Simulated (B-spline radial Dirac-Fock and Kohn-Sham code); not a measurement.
Z = 87 (francium), transition energy 1000 keV. Level of theory: a Dirac-Hartree-Slater potential of the neutral atom with a Latter tail (no hole, which puts coefficients of high multipoles low close above an edge), finite nucleus with surface currents; an atomic code on a B-spline grid. Subshells that would emit electrons below 1 keV are left out.

Question: A pure transition shows α(K) = 0.0145, L1/L2 = 1.48 and L1/L3 = 10.7. What is its multipolarity?
A. E1
B. E4
C. E2
D. E3
E. M2
F. M1
G. M4
H. M3

Answer: D. For comparison, α(K), L1/L2, L1/L3 are E1 0.00255, 10.2, 18.1; E2 0.00667, 2.93, 13.0; E4 0.0284, 0.993, 8.62; M1 0.0214, 9.59, 175; M2 0.0498, 7.30, 72.2; M3 0.0894, 5.43, 21.2; M4 0.154, 4.24, 9.00.

Values without a named source are computed, but for edge energies of neutral atoms, which are taken from tables.
